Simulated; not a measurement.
`ClB(Cl)Br` + `BCC(F)Cl` → `ClB(Cl)Cl` + `BCC(F)Br`  (redistribution)

Calculated with an electronic-structure code (gas phase, PBE0-D4/def2-TZVP geometries, no zero-point term in ΔE). CBS: MP2 limit from def2 TZ/QZ plus the TZ coupled-cluster correction, frozen cores. This one scheme is used for every species. Functionals use def2-TZVPP. B3LYP here is the variant with VWN-RPA as its local correlation; programs differ in this. For Br outer-core shells are correlated without core-valence functions, which leaves a few kJ/mol of doubt a bond. Scalar relativity is left out up to krypton. One conformer a species, not always the lowest.

| level | ΔE (kJ/mol) |
| --- | --- |
| PBE0-D4 | -11.9 |
| ωB97X-V | -12.0 |
| ωB97M-V | -12.7 |
| PBE | -13.2 |
| B3LYP | -14.5 |
| SCS-MP2/def2-TZVPP | -13.1 |
| CCSD(T)/def2-TZVPP | -13.2 |
| MP2/def2-QZVPP | -11.2 |

(1) What does CCSD(T)/CBS give? (Estimate.)

Largest T1 diagnostic among the species: 0.011.

Results:

(1) Computed: -10.4 kJ/mol. The listed levels differ from it by -1.5, -1.6, -2.3, -2.8, -4.1, -2.7, -2.8, -0.8 kJ/mol.

CCSD(T)/CBS has its own doubt, a few kJ/mol and more with outer-core shells, so smaller differences from it don't rank the levels.

Wall-clock times of runs on species here: CCSD(T)/def2-TZVPP single point (4 runs), 6.5 s to 3.4 min each. They ran on 2 to 4 threads of various AMD EPYC and Arm Neoverse processors, plus one NVIDIA H100 GPU for one of the runs. Shared hosts and GPUs; development build.
